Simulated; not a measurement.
The numbers below are computed, except where a source is named.
Exchange energies: the exact (Fock) value of the Kohn-Sham orbitals and density-functional approximations, in hartree. Species: I2+ [Kr] 4d10 5s2 5p3; Cu+ [Ar] 3d10; Rf3+ [Rn] 5f14 7s1; Ce4+ [Xe]. Code: a radial shooting solver on a logarithmic mesh with Libxc functionals. Model: non-relativistic Kohn-Sham, PBE, spin-polarised, spherical densities, point nucleus. Every spin shell is full or empty, so the densities are truly spherical. Functionals are evaluated on that one density, not self-consistently.

functional       I2+       Cu+      Rf3+      Ce4+
exact       -173.382  -65.4632  -527.299  -198.574
LDA          -165.12   -61.725   -509.62   -189.44
B88          -173.40   -65.766   -527.68   -198.63
revPBE       -172.86   -65.595   -526.03   -197.99
RPBE         -172.95   -65.652   -526.17   -198.08
PW91         -173.35   -65.730   -527.59   -198.56
OPTX         -175.60   -66.151   -539.02   -201.31
WC           -171.90   -65.009   -524.48   -196.97
AM05         -165.67   -62.090   -510.44   -190.03
SOGGA        -169.48   -63.909   -518.87   -194.26
APBE         -173.87   -66.043   -528.42   -199.13
TPSS         -172.83   -65.716   -524.82   -197.90
SCAN         -173.64   -65.798   -527.29   -198.83
Tao-Mo       -171.95   -65.332   -523.05   -196.93

Run times: 4 timed runs behind this needed 0.17 to 0.34 s of wall time each, on one thread of Arm Neoverse V2. The hosts were shared with other jobs, which can slow a run.
